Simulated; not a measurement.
Basis-set series for C3H9FGe, SMILES `[CH3][Ge]([CH3])([CH3])[F]`. Charge 0, multiplicity 1. Geometry: relaxed with PBE0-D4/def2-TZVP.

| functional | basis | functions | energy (Eh) | HOMO (eV) | LUMO (eV) |
| --- | --- | --- | --- | --- | --- |
| PBE0-D4 | def2-SVP | 133 | -2295.72249 | -8.39 | 1.34 |
| PBE0-D4 | def2-QZVPP | 587 | -2296.30279 | -8.46 | 0.34 |
| ωB97M-V | def2-SVP | 133 | -2295.99191 | -10.61 | 2.89 |
| ωB97M-V | def2-QZVPP | 587 | -2296.58209 | -10.68 | 1.46 |

Problem. Give the rows for def2-TZVPP. (Best estimate.)

Solution. The calculation gave: 
```
functional       basis  functions  energy (Eh)  HOMO (eV)  LUMO (eV)
   PBE0-D4  def2-TZVPP        298  -2296.24510      -8.44       0.82
   ωB97M-V  def2-TZVPP        298  -2296.52584     -10.67       2.20
```

Positive LUMOs are unbound and depend on the basis. Scalar relativity is left out up to krypton.

All numbers were calculated with an electronic-structure code.

Wall times of runs on this molecule (14 atoms): PBE0-D4/def2-SVP single point, 1.2 s; PBE0-D4/def2-TZVP vibrational analysis, 3.9 min. They ran on 4 threads of Arm Neoverse V2. The hosts were shared with other jobs. The program was a development build.
